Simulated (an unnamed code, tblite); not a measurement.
Spin states of trans-PdBr2(PMe3)2 (C6H18Br2P2Pd), formally d⁸, each relaxed with PBE-D4/def2-SVP in the unnamed code. Electronic energies in the gas phase.

In the def2 sets Pd takes a core potential; there is no spin–orbit coupling. The xTB rows come from tblite. The name describes the singlet; other states may take another shape.

Singlet geometry (C2 within 0.1 Å):

Cartesian coordinates in Å:
```
Pd -0.002 0.003 -0.004
Br 1.658 -1.054 -1.499
P 1.428 1.756 0.539
C 1.809 1.828 2.335
C 3.080 1.807 -0.262
C 0.709 3.404 0.157
H 2.438 2.710 2.576
H 2.343 0.902 2.627
H 0.851 1.873 2.889
H 3.631 0.877 -0.023
H 2.953 1.843 -1.360
H 3.651 2.692 0.088
H 0.542 3.479 -0.936
H -0.270 3.480 0.670
H 1.385 4.219 0.486
Br -1.641 1.045 1.522
P -1.430 -1.752 -0.545
C -3.117 -1.753 0.182
C -1.738 -1.894 -2.351
C -0.747 -3.389 -0.065
H -3.684 -2.643 -0.161
H -3.644 -0.826 -0.116
H -3.041 -1.749 1.286
H -2.246 -0.975 -2.704
H -0.758 -1.974 -2.862
H -2.368 -2.778 -2.579
H 0.252 -3.494 -0.532
H -0.629 -3.421 1.036
H -1.416 -4.213 -0.391
```

Triplet geometry (C2v within 0.1 Å):

```
atom    x (Å)    y (Å)    z (Å)
 Pd1  -0.0330  -0.0059   0.0146
 Br2   0.3210   1.0531  -2.3013
  P3  -0.0801   2.1296   1.0416
  C4   1.4663   3.0480   0.6714
  C5  -1.4127   3.2752   0.4887
  C6  -0.1727   2.1527   2.8816
  H7   1.4669   4.0514   1.1438
  H8   1.5571   3.1392  -0.4294
  H9   2.3199   2.4461   1.0419
 H10  -1.3659   3.3391  -0.6172
 H11  -2.4011   2.8637   0.7749
 H12  -1.2916   4.2867   0.9286
 H13  -1.1380   1.7198   3.2117
 H14   0.6481   1.5168   3.2701
 H15  -0.0723   3.1817   3.2845
Br16   2.1675  -0.6003   1.2039
 P17  -0.1663  -2.1743  -0.9329
 C18  -0.2684  -3.5812   0.2520
 C19  -1.5389  -2.4642  -2.1272
 C20   1.3455  -2.5361  -1.9104
 H21  -0.2080  -4.5596  -0.2679
 H22  -1.2183  -3.5226   0.8199
 H23   0.5741  -3.4833   0.9660
 H24  -2.5122  -2.3843  -1.6032
 H25  -1.4898  -1.6700  -2.8990
 H26  -1.4597  -3.4606  -2.6092
 H27   1.4383  -1.7619  -2.6978
 H28   2.2201  -2.4517  -1.2350
 H29   1.3042  -3.5469  -2.3649
```

Only these spin states were relaxed.

| level | triplet − singlet (kcal/mol) | lowest of these |
| --- | --- | --- |
| GFN1-xTB | 43.3 | singlet |
| PBE0-D4/def2-SVP | 39.5 | singlet |

**Question.** Estimate the rows for GFN2-xTB, PBE-D4/def2-SVP.

**Answer.** 
```json
{"level": "GFN2-xTB", "triplet − singlet (kcal/mol)": "34.5", "lowest of these": "singlet"}
{"level": "PBE-D4/def2-SVP", "triplet − singlet (kcal/mol)": "38.3", "lowest of these": "singlet"}
```

The xTB methods have no spin-polarisation term.

**Question.** How do the metal–ligand distances follow the spin state?

**Answer.** 
| state | donor atoms | mean metal–ligand distance (Å) | range (Å) | Mulliken spin on the metal (PBE0) |
| --- | --- | --- | --- | --- |
| singlet | 4 | 2.399 | 2.33–2.47 | 0 |
| triplet | 4 | 2.471 | 2.37–2.57 | 1.03 |

⟨S²⟩ at PBE0-D4/def2-SVP: singlet 0.00 (pure 0.00), triplet 2.01 (pure 2.00).

Wall time of the runs with 29 atoms in the input: PBE-D4/def2-SVP single point in the unnamed code (2 runs), 11 to 20 s each on 6 threads; PBE0-D4/def2-SVP single point in the unnamed code (2 runs), 25 to 48 s each on 6 threads; PBE-D4/def2-SVP relaxation in the unnamed code (2 runs), 41 s to 5.7 min each on 6 threads. They ran on Intel Xeon at 2.5 GHz. The hosts were shared, so the times are rough. The unnamed code was a development build.
